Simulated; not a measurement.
All-electron atom: Md2+ in [Rn] 5f13. Method: Dirac Kohn-Sham, PBE, spin-unpolarised, spherical densities, finite nucleus; open shells fill j = l - 1/2 first; Fermi nuclear charge, rms radius 5.89 fm (estimated from 0.836 A^(1/3) + 0.57 fm); computed with a radial shooting solver on a logarithmic mesh with Libxc functionals.

Radial electron density D(r) = 4 pi r^2 rho(r):

| r (bohr) | D(r) (e/bohr) |
|---|---|
| 0.001391 | 56.30 |
| 0.00187 | 76.52 |
| 0.002513 | 100.5 |
| 0.003352 | 125.4 |
| 0.004507 | 148.6 |
| 0.00606 | 163.7 |
| 0.008147 | 165.6 |
| 0.01095 | 155.1 |
| 0.01461 | 144.3 |
| 0.01964 | 150.5 |
| 0.02641 | 178.4 |
| 0.03551 | 199.8 |
| 0.04774 | 184.2 |
| 0.06418 | 163.2 |
| 0.0856 | 185.2 |
| 0.1151 | 193.1 |
| 0.1547 | 142.0 |
| 0.208 | 137.4 |
| 0.2797 | 142.6 |
| 0.376 | 81.29 |
| 0.5015 | 53.78 |
| 0.6743 | 49.62 |
| 0.9066 | 32.01 |
| 1.219 | 18.36 |
| 1.639 | 8.979 |
| 2.203 | 2.864 |
| 2.939 | 0.5515 |
| 3.951 | 0.05317 |
| 5.312 | 0.002337 |

D(r) has 4 maxima, at r = 0.00728, 0.0367, 0.104, 0.250 bohr, and minima at 0.0158, 0.0642, 0.180 bohr, inside which lie 2.14, 10.74, 30.21 electrons.

The run behind this needed 0.19 s of wall time on one thread (processor not recorded).
